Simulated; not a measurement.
U XXV, 68 electrons, occupied as [Xe] 4f14.

Calculated with a radial shooting solver on a logarithmic mesh with Libxc functionals: scalar-relativistic Kohn-Sham, SCAN, spin-polarised, spherical densities, finite nucleus; meta-GGA in the generalised Kohn-Sham scheme; Fermi nuclear charge, rms radius 5.8571 fm.

Energy parts (eV):
part                       energy
total                  -755070.91
kinetic                 887828.30
electron-nucleus      -1870562.89
Hartree                 239923.02
exchange-correlation    -12259.34

Orbitals (lengths in bohr, moments of r in powers of bohr):
orbital  occ.  eigenvalue (eV)  <1/r>
1s          2        -116639.4  122.6
2s          2        -22327.71  28.93
2p          6        -18658.01  24.16
3s          2        -6084.309  10.68
3p          6        -5060.560  9.335
3d         10        -4169.254  8.654
4s          2        -1975.836  4.671
4p          6        -1638.148  4.125
4d         10        -1296.708  3.737
4f         14        -937.1557  3.409
5s          2        -838.4479  2.217
5p          6        -722.9213  1.983

The highest occupied level is 5p at -722.92 eV. The electron density at the nucleus is 6.763e+06 e/bohr^3 (large components only).

Timing: the run behind this took 0.32 s (wall time) on one thread (processor not recorded).
